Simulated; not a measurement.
Input:

Input:
```yaml
crystal:
  periodic: [false, false, false]
  atoms:
    - {symbol: Cs, position_ang: [-0.00000000, -0.00000000, -1.52813754]}
    - {symbol: Br, position_ang: [0.00000000, 0.00000000, 2.40135899]}
basis:
  gaussian:
    orbitals: def2-TZVPD
hamiltonian:
  xc: {name: wB97X-V}
total_charge: 1
magnetization: {spin_polarized: true, initial_magnetization: 1}
output: {forces: true}
```

Q: Which total energy does the run end on?

A: -2593.86858 Eh (wB97X-V/def2-TZVPD). The basis has 89 functions.
